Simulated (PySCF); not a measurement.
The gradient vanishes at this geometry of VH2 (point group C2v).

```xyz
3

V      0.0090     0.0390    -0.5483
H      1.4763    -0.0484     0.2966
H     -1.4845     0.0064     0.2520
```
Charge 0, spin multiplicity 2.

Problem. A frequency calculation with PBE0-D3(BJ)/def2-SVP, unrestricted, density fitting as run in PySCF follows. What does it show?

Solution. Minimum. Harmonic wavenumbers (cm⁻¹): 533, 1579, 1599. Grid noise in these wavenumbers is a few cm⁻¹. At this level the state lies 21.8 kcal/mol above the end found at multiplicity 4. <S²> is 1.75 against 0.75 for a pure state, so the energy is that of a mixture of spin states.
